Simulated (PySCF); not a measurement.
Several orderings of computed values.

Species are written as SMILES; each is one conformer at its optimised geometry, gas phase (atoms past krypton carry core potentials, spin–orbit coupling is left out); the electronic structure was computed with PySCF and density fitting.

Dipoles, sizes and rotational constants follow the conformer. The torsions of the flexible species, by atom-mapped SMILES:
- `[CH3:1][CH2:2][S:3][C:4](=[O:5])[C:6]([F:7])([F:8])[F:9]`: C1–C2–S3–C4 -81°, C2–S3–C4–O5 1°, S3–C4–C6–F7 -169°
- `[CH2:1]=[CH:2][CH2:3][SiH2:4]/[CH:5]=[CH:6]\[SiH3:7]`: C1–C2–C3–Si4 105°, C2–C3–Si4–C5 49°, C3–Si4–C5–C6 59°
- `[CH2:1]=[CH:2][BH:3][S:4][CH3:5]`: C1–C2–B3–S4 180°, C2–B3–S4–C5 180°
- `[CH2:1]=[C:2]([CH3:3])[O:4][SiH2:5][CH2:6][Cl:7]`: C1–C2–O4–Si5 1°, C2–O4–Si5–C6 -179°, O4–Si5–C6–Cl7 -178°
- `[F:1][Si:2]([F:3])([F:4])[SiH:5]([PH2:6])[PH2:7]`: F1–Si2–Si5–P6 -173°, H–P6–Si5–Si2 -52°, H–P6–Si5–Si2 40°, H–P7–Si5–Si2 76°, H–P7–Si5–Si2 169°
- `[O:1]=[S:2](=[O:3])([O-:4])[CH2:5][CH2:6][C:7]([F:8])([F:9])[F:10]`: O1–S2–C5–C6 -60°, S2–C5–C6–C7 -178°, C5–C6–C7–F8 -179°

The conformers of `[F][Ge]1([PH2])[O]CC[O]1`, `S=C1CCCC1` and `Cl[C@H]1COCC[SiH2]1` aren't listed.

Problem. Rank by static isotropic polarisability, lowest first (B3LYP/def2-SVPD at PBE0-D3(BJ)/def2-SVP geometries).
A. `CCSC(=O)C(F)(F)F`
B. `[F][Zr]([F])([F])[F]`
C. `C=CC[SiH2]/C=C\[SiH3]`
D. `[O]1[Ge]([PH2])([F])[O]CC1`

Solution. B (35.4 au), A (76.3 au), D (84.6 au), C (118.7 au).

Problem. Give the two extremes of that set as polarisability volumes in Å³.

Solution. `[F][Zr]([F])([F])[F]`: 5.25 Å³; `C=CC[SiH2]/C=C\[SiH3]`: 17.59 Å³.

Problem. Rank by lowest singlet excitation, lowest first (TDDFT B3LYP/def2-SVPD at PBE0-D3(BJ)/def2-SVP geometries).
A. `[F][Ge]1([PH2])[O]CC[O]1`
B. `C=CC[SiH2]/C=C\[SiH3]`
C. `B(SC)C=C`
D. `S=C1CCCC1`

Solution. D (2.47 eV), B (4.84 eV), C (5.03 eV), A (5.82 eV).

Problem. Give the two extremes of that set as wavelengths.

Solution. `S=C1CCCC1`: 502 nm; `[F][Ge]1([PH2])[O]CC[O]1`: 213 nm.

Problem. Rank by HOMO energy, lowest first (B3LYP/def2-SVPD at PBE0-D3(BJ)/def2-SVP geometries).
A. `CCSC(=O)C(F)(F)F`
B. `C=CBSC`
C. `C=CC[SiH2]/C=C\[SiH3]`
D. `[F][Zr]([F])([F])[F]`

Solution. D (-12.04 eV), A (-7.80 eV), B (-7.04 eV), C (-6.91 eV).

Problem. By how much do the two ends of that ranking differ?

Solution. By 5.13 eV, between `C=CC[SiH2]/C=C\[SiH3]` and `[F][Zr]([F])([F])[F]`.

Problem. Rank by lowest triplet excitation (Tamm–Dancoff), lowest first (TDA wB97X-D/def2-SVPD at GFN2-xTB geometries).
A. `C=C(C)O[SiH2]CCl`
B. `Cl[C@H]1C=C[SiH2]1`
C. `F[Si](F)(F)[SiH](P)P`
D. `Cl[C@H]1COCC[SiH2]1`
E. `C[C@H]1C=CSC1`

Solution. E (3.78 eV), B (4.45 eV), A (4.59 eV), C (5.15 eV), D (6.20 eV).

Problem. Rank by smallest rotational constant, highest first (PBE0-D3(BJ)/def2-SVP).
A. `O=S(=O)([O-])CCC(F)(F)F`
B. `C[CH2][BiH2]`
C. `N#C[C-](F)Cl`
D. `C=CBSC`
E. `N#CC(C#C)=C=S`
F. `[CH3][Pt-](<-[C-]#[O+])(<-[C-]#[O+])<-[C-]#[O+]`

Solution. B (2.338 GHz), C (2.161 GHz), D (1.528 GHz), E (1.015 GHz), F (0.878 GHz), A (0.534 GHz).

Problem. Rank by HOMO–LUMO gap, lowest first (B3LYP/def2-SVPD at PBE0-D3(BJ)/def2-SVP geometries).
A. `S(BC=C)C`
B. `S=C1CCCC1`
C. `[F][Ge]1([PH2])[O]CC[O]1`
D. `CCSC(=O)C(F)(F)F`
E. `[F][Zr]([F])([F])[F]`
F. `C=CC[SiH2]/C=C\[SiH3]`

Solution. B (3.84 eV), A (5.28 eV), F (5.57 eV), D (5.87 eV), C (6.79 eV), E (10.31 eV).

Problem. Give the two extremes of that set in kcal/mol.

Solution. `S=C1CCCC1`: 89 kcal/mol; `[F][Zr]([F])([F])[F]`: 238 kcal/mol.

Wall times: PBE0-D3(BJ)/def2-SVP geometry optimisation (6 runs, 5 to 14 atoms), 10 s to 3.5 min each; TDDFT wB97X-D/def2-SVPD (5 runs, 10 to 16 atoms), 17 to 91 s each; TDDFT B3LYP/def2-SVPD (6 runs, 5 to 19 atoms), 48 s to 3.5 min each. They ran on one thread of various AMD EPYC, Arm Neoverse and Intel Xeon processors (where recorded). This isn't a like-for-like benchmark. Some hosts were shared with other jobs, which can slow a run.
